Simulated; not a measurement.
Reactions of `CC(=O)CC(=O)CC(C)C`.

Calculated with an electronic-structure code (gas phase, PBE0-D4/def2-TZVP geometries, no zero-point term in ΔE). CCSD(T)/CBS adds triple-zeta CCSD(T) − MP2 to the extrapolated MP2 energy (def2 sets, frozen cores). This one scheme is used for every species. DFT in def2-TZVPP. Each species was taken in one conformer, which may not be the lowest.

```csv
reaction,CCSD(T)/CBS(def2) (kJ/mol)
`CC(=O)CC(=O)CC(C)C` + H₂ → `CC(=O)CC(C)=O` + `CCC`,-52
`CC(=O)CC(=O)CC(C)C` + `c1ccccc1` → `CC(=O)CC(=O)c1ccccc1` + `CC(C)C`,-14
`CC(=O)CC(=O)CC(C)C` + `FBF` → `CC(C)B(F)F` + `CC(=O)CC(C)=O`,-33
`CC(=O)CC(=O)CC(C)C` + H₂S → `CC(C)CS` + `CC(=O)CC=O`,44
`CC(=O)CC(=O)CC(C)C` + `[SiH3]S` → `CC(C)S[SiH3]` + `CC(=O)CC(C)=O`,?
```

Problem. Fill in the missing values. (An estimate is asked.)

Solution. The program gave: `CC(=O)CC(=O)CC(C)C` + `[SiH3]S` → `CC(C)S[SiH3]` + `CC(=O)CC(C)=O`: +6.4 kJ/mol.

Largest T1 diagnostic: 0.015, for `CC(=O)CC=O`.

Wall times of runs on species here: PBE0-D4/def2-TZVP vibrational analysis (9 runs), 0.15 s to 3.7 min each. They ran on 2 to 8 threads of various Arm Neoverse and Intel Xeon processors (where recorded). Some shared hosts; development build.
